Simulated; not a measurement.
Task: The seaborgium ion Sg2+ is in [Rn] 5f14 6d3 7s1. All-electron calculation, scalar-relativistic Kohn-Sham, PBE, spin-polarised, spherical densities, finite nucleus; Fermi nuclear charge, rms radius of each element as measured or else 0.836 A^(1/3) + 0.57 fm. Program: a radial shooting solver on a logarithmic mesh with Libxc functionals. Open shells are filled with parallel spins first. One electron is removed from 7s, 6p, 6d, 5f in turn, with full relaxation. Which removal costs least, and what does each cost?

Result: 6d 26.198 eV; 7s 26.627 eV; 5f 56.280 eV; 6p 63.623 eV. The 6d electron leaves first.

Timing: 5 timed runs behind this took 0.33 to 0.37 s of wall time each (median 0.34 s), on one thread (processor not recorded).
